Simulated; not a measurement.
Species: Rn2+. Configuration: [Hg] 6p3.75 7s0.25 (fractional occupations, a model configuration). All-electron calculation, scalar-relativistic Kohn-Sham, B86b exchange with PBE correlation, spin-polarised, spherical densities, finite nucleus; open shells are filled with parallel spins first (spin-orbit coupling, left out, can overturn this in heavy ions); Fermi nuclear charge, rms radius 5.6915 fm. Program: a radial shooting solver on a logarithmic mesh with Libxc functionals.

Normalised radial functions P(r) = r R(r), r in bohr:

```
   r/bohr * 5d down, o 6s up (the largest magnitude, 1.1, reaches the edge; | marks zero, & curves that meet)
 0.002869                             * o
   0.0046                             *  o
 0.007433                             * o
  0.01201                             * o
  0.01926                            o|*
  0.03112                          o  | *
   0.0499                          o  |     *
  0.08064                             | o       *
   0.1303                             |    o *
   0.2089                      *  o   |
   0.3376               *       o     |
   0.5456                             |       * o
   0.8748                             | o                        *
    1.414         o                   |                 *
    2.266             o               |   *
    3.663                          o  *
    5.919                             &
     9.49                             &
```

5d down: eigenvalue -66.886 eV, 2 radial nodes at r = 0.171, 0.480 bohr, <r> = 1.07 bohr, 90 % of the charge inside 1.58 bohr. 6s up: eigenvalue -42.053 eV, 5 radial nodes at r = 0.0173, 0.0702, 0.181, 0.402, 0.904 bohr, <r> = 1.81 bohr, 90 % of the charge inside 2.58 bohr.

The calculation behind this took 0.41 s of wall time on one thread (processor not recorded).
